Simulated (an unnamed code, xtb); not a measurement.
One start, two levels: CH6Cl2Si2 (intended: SMILES [SiH3]C[SiH](Cl)Cl), torsions set: Si1-C2-Si3-Cl4 = 0 deg, H6-Si1-C2-Si3 = 180 deg.

```xyz
11

Si     0.8896    -0.6826     1.1036
C      0.2946    -0.4600    -0.6548
Si    -1.0756     0.8124    -0.7327
Cl    -1.4843     1.5626     1.1806
Cl    -0.5393     2.3848    -2.0097
H      1.9632    -1.6866     1.1287
H     -0.2230    -1.1398     1.9492
H      1.4064     0.5944     1.6174
H     -0.0852    -1.4294    -1.0373
H      1.1416    -0.1238    -1.2873
H     -2.2881     0.1680    -1.2580
```
Charge 0, spin multiplicity 1.

With GFN2-xTB as run in xtb the first stationary point (minimum) lies 23.55 kJ/mol below the start; the intended bonds are there; point group Cs.

Task: What does PBE0/def2-TZVP, restricted as run in the unnamed code give from the same start?

Result: The same connectivity: the first stationary point (minimum) lies 17.89 kJ/mol below the start; the intended bonds are there; point group C1.
Distances (Å): Si1–C2 1.882, Si1–H6 1.486, Si1–H7 1.487, Si1–H8 1.484, C2–Si3 1.846, C2–H9 1.096, C2–H10 1.095, Si3–Cl4 2.049, Si3–Cl5 2.050, Si3–H11 1.477; angles (°): C2–Si1–H6 109.6, C2–Si1–H7 110.0, C2–Si1–H8 110.4, H6–Si1–H7 108.6, H6–Si1–H8 109.1, H7–Si1–H8 109.0, Si1–C2–Si3 115.5, Si1–C2–H9 108.7, Si1–C2–H10 109.1, Si3–C2–H9 107.1, Si3–C2–H10 108.9, H9–C2–H10 107.2, C2–Si3–Cl4 110.1, C2–Si3–Cl5 110.5 (the first ones only).  Bonds are judged by distance (1.2 times the sum of covalent radii, 1.32 for bridging hydrogen, 1.5 where pieces are held stiffly; atoms across a flat four-ring of two O, N, S or halogen bridges, and doubly bridged s-block atoms, are not joined).
